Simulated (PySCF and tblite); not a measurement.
The numbers below are computed, except where a source is named.
5 regioisomers of C₅H₇NS₂:

```
isomer                                             SMILES
     A    [CH3:1][S:2][c:3]1[s:4][n:5][cH:6][c:7]1[CH3:8]
     B    [CH3:1][S:2][c:3]1[n:4][s:5][cH:6][c:7]1[CH3:8]
     C    [CH3:1][S:2][c:3]1[cH:4][s:5][n:6][c:7]1[CH3:8]
     D    [CH3:1][S:2][c:3]1[cH:4][n:5][s:6][c:7]1[CH3:8]
     E  [CH3:1][S:2][c:3]1[cH:4][c:5]([CH3:6])[s:7][n:8]1
```

Each isomer is a Boltzmann average at 298.15 K over at most 4 conformers: GFN2-xTB geometries, energies PBE0/pcSseg-1 (D3(BJ) added where defined), GFN2-xTB thermal terms. Programs: PySCF with density fitting and tblite.

Equilibrium rotational constants and dipole components of each isomer's leading conformer, in random order:

| set | A (MHz) | B (MHz) | C (MHz) | abs μa | abs μb | abs μc (D) |
| --- | --- | --- | --- | --- | --- | --- |
| P | 2263 | 1247 | 812 | 0.50 | 1.16 | 0.00 |
| Q | 3631 | 903 | 730 | 1.48 | 0.85 | 0.00 |
| R | 2427 | 1144 | 785 | 2.53 | 1.75 | 0.00 |
| S | 2715 | 1092 | 790 | 1.78 | 1.02 | 0.28 |
| T | 2177 | 1388 | 857 | 1.98 | 1.11 | 0.06 |

Problem. Match sets and isomers.

Solution. P is B (Cs), Q is E (Cs), R is C (Cs), S is D (C1), T is A (C1).

The whole study took 3 min on 1 thread of Arm Neoverse V1 (shared host) (rough), peak memory 0.87 GiB, launched as `OMP_NUM_THREADS=1 python ens_run.py task.json out`.
